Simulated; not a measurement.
Np III, 91 electrons, occupied as [Rn] 5f5. All-electron calculation, Dirac Kohn-Sham, LDA (Slater exchange, VWN5 correlation), spin-unpolarised, spherical densities, finite nucleus; open shells fill j = l - 1/2 first; Fermi nuclear charge, rms radius 5.7436 fm. Program: a radial shooting solver on a logarithmic mesh with Libxc functionals.

Unscreened Slater integrals over Kohn-Sham orbitals (eV). Large and small components are both included. Empty in this configuration: 7s1/2.

integral           value
F0(5f5/2,5f5/2)   17.322
F2(5f5/2,5f5/2)   8.3513
F4(5f5/2,5f5/2)   5.3615
F0(5f5/2,6p3/2)   14.414
F2(5f5/2,6p3/2)   6.4849
G2(5f5/2,6p3/2)   4.5989
G4(5f5/2,6p3/2)   3.3218
F0(5f5/2,6p1/2)   15.822
G2(5f5/2,6p1/2)   5.9052
F0(5f5/2,6s1/2)   16.915
G3(5f5/2,6s1/2)   5.5787
F0(5f5/2,7s1/2)   8.6542
G3(5f5/2,7s1/2)  0.74117
F0(6p3/2,6p3/2)   13.064
F2(6p3/2,6p3/2)   7.1328
F0(6p3/2,6p1/2)   13.911
G2(6p3/2,6p1/2)   7.1352
F0(6p3/2,6s1/2)   14.498
G1(6p3/2,6s1/2)   8.4888
F0(6p3/2,7s1/2)   8.3712
G1(6p3/2,7s1/2)   1.1285
F0(6p1/2,6p1/2)   15.029
F0(6p1/2,6s1/2)   15.833
G1(6p1/2,6s1/2)   10.848
F0(6p1/2,7s1/2)   8.5381
G1(6p1/2,7s1/2)  0.67459
F0(6s1/2,6s1/2)   16.821
F0(6s1/2,7s1/2)   8.6551
G0(6s1/2,7s1/2)  0.40447
F0(7s1/2,7s1/2)   6.9828

Time and hardware: the run behind this needed 0.28 s (wall time) on one thread (processor not recorded).
